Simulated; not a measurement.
Input:

```yaml
crystal:
  periodic: [false, false, false]
  atoms:
    - { symbol: Ga, position_ang: [0.0, 0.0, 0.0] }
    - { symbol: Cl, position_ang: [0.0, 0.0, 2.49] }
    - { symbol: H, position_ang: [1.3596, 0.0, -0.785] }
    - { symbol: H, position_ang: [-1.3596, 0.0, -0.785] }
    - { symbol: F, position_ang: [0.0, 0.0, 4.29] }
magnetization:
  spin_polarized: true
  initial_magnetization: 1
basis:
  gaussian: { orbitals: def2-SVP }
hamiltonian:
  xc: pbe0
  dispersion: d4
relax:
  f_tol: 0.15
  max_steps: 25
  restrain:
    - { distance: [1, 4], at: 1.5, k: 30.0 }
    - { distance: [0, 1], at: 3.44, k: 30.0 }
output:
  orbitals: {}
```

Launched with:

```bash
$ dft run input.yaml --threads 2 --pin off --max-ram 3072MiB --backend cpu --events-out ev --progress --plain --runs-dir out
```

Hardware: 2 threads of Arm Neoverse V2, on a shared host.

Question: Roughly how long does this run take, and how much memory?

Answer: 13 s, with a peak of 0.2 GiB, for 6 ionic steps.
